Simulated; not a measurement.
Task: Bk87+, configuration [Ne]. All-electron calculation, scalar-relativistic Kohn-Sham, SCAN, spin-polarised, spherical densities, finite nucleus; meta-GGA in the generalised Kohn-Sham scheme; Fermi nuclear charge, rms radius 5.82 fm (estimated from 0.836 A^(1/3) + 0.57 fm). Program: a radial shooting solver on a logarithmic mesh with Libxc functionals. Some entries of the table are withheld. Estimate them.

orbital,occ.,eigenvalue (eV),<1/r> (bohr^-1),r(max) (bohr)
1s,2,-141596.5,135.4,(1)
2s,2,-34151.76,32.39,0.04413
2p,6,-29494.30,(2),(3)

Result: 
(1) 1s r(max) (bohr): 0.007354
(2) 2p <1/r> (bohr^-1): 26.24
(3) 2p r(max) (bohr): 0.03817

The run behind this took 0.09 s of wall time on one thread (processor not recorded).
